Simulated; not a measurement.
Po+, configuration [Hg] 6p3. Calculated with a radial shooting solver on a logarithmic mesh with Libxc functionals: scalar-relativistic Kohn-Sham, SCAN, spin-unpolarised, spherical densities, finite nucleus; meta-GGA in the generalised Kohn-Sham scheme; Fermi nuclear charge, rms radius 5.5628 fm.

Unscreened Slater integrals over Kohn-Sham orbitals (eV).

F0(6p,6p): 9.3762
F2(6p,6p): 5.0702
F0(6p,6s): 10.440
G1(6p,6s): 6.3685
F0(6p,5d): 11.610
F2(6p,5d): 3.5795
G1(6p,5d): 1.2925
G3(6p,5d): 1.1200
F0(6p,5p): 11.896
F2(6p,5p): 2.7698
G0(6p,5p): 0.45834
G2(6p,5p): 0.62239
F0(6s,6s): 12.147
F0(6s,5d): 14.414
G2(6s,5d): 2.8426
F0(6s,5p): 14.962
G1(6s,5p): 1.1524
F0(5d,5d): 20.953
F2(5d,5d): 10.991
F4(5d,5d): 7.3710
F0(5d,5p): 23.219
F2(5d,5p): 11.850
G1(5d,5p): 14.535
G3(5d,5p): 9.0785
F0(5p,5p): 26.559
F2(5p,5p): 14.355

Derived for the open shells (J is the average intra-shell exchange parameter used in DFT+U). 6p: J = F2/5 = 1.014 eV.

Timing: the calculation behind this took 0.21 s of wall time on one thread (processor not recorded).
